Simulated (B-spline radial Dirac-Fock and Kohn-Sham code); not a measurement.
## Compton profile of Sg⁹²⁺

System: seaborgium as Sg⁹²⁺ in the configuration [Ne] 3s2 3p2 (predicted ground configuration).

The run's input, task.json:

```json
{"items": [{
  "Z": 106,
  "q": 92,
  "cfg": [[1, 0, 2], [2, 0, 2], [2, 1, 6], [3, 0, 2], [3, 1, 2]],
  "A": 269,
  "rrms": 5.9666,
  "do": ["scatter"],
  "s": [0.0, 0.05, 0.1, 0.15, 0.2, 0.25, 0.3, 0.35, 0.4, 0.45, 0.5, 0.6, 0.7, 0.8, 0.9, 1.0, 1.1, 1.2, 1.4, 1.6, 1.8, 2.0, 2.5, 3.0, 3.5, 4.0, 5.0, 6.0],
  "pz": [0, 0.1, 0.14, 0.21, 0.3, 0.44, 0.64, 0.93, 1.3, 1.9, 2.8, 4.1, 5.9, 8.6, 12.0, 18.0, 26.0, 38.0, 55.0, 80.0, 120.0],
  "hv_scatter": [5000, 8047.8, 10000, 20000, 50000, 100000, 500000, 1000000]
}]}
```

Command: `python xray_run.py task.json out`

Model: the impulse approximation on Dirac-Fock densities. Program: a radial B-spline solver. pz is in atomic units of momentum; subshell profiles are per electron, for a selection of subshells; open shells are spread over both j values by their weights.

| pz | J total | J 2p1/2 | J 3s1/2 | J 3p3/2 |
| --- | --- | --- | --- | --- |
| 5.9 | 0.2362 | 0.00983 | 0.0311 | 0.0275 |
| 8.6 | 0.2106 | 0.00980 | 0.0219 | 0.0251 |
| 12 | 0.1764 | 0.00972 | 0.0122 | 0.0199 |
| 18 | 0.1278 | 0.00936 | 0.00452 | 0.00908 |
| 26 | 0.09049 | 0.00836 | 0.00372 | 0.00236 |
| 38 | 0.05519 | 0.00614 | 0.00208 | 0.00158 |
| 55 | 0.02632 | 0.00329 | 0.000341 | 0.000937 |
| 80 | 0.01097 | 0.00119 | 0.000118 | 0.000231 |
| 120 | 0.004063 | 0.000280 | 8.71e-05 | 2.82e-05 |

Question: What is the peak value J(0), and which subshell contributes most to it?

Answer: J(0) = 0.2638. The 3s1/2 subshell gives the largest part, 32 %.

Mean momentum ⟨p⟩ by subshell (a.u.): 1s1/2 152, 2s1/2 54.3, 2p1/2 69.1, 2p3/2 49.7, 3s1/2 28.0, 3p1/2 33.0, 3p3/2 27.3.

Values without a named source are computed, but for edge energies of neutral atoms, which are taken from tables.
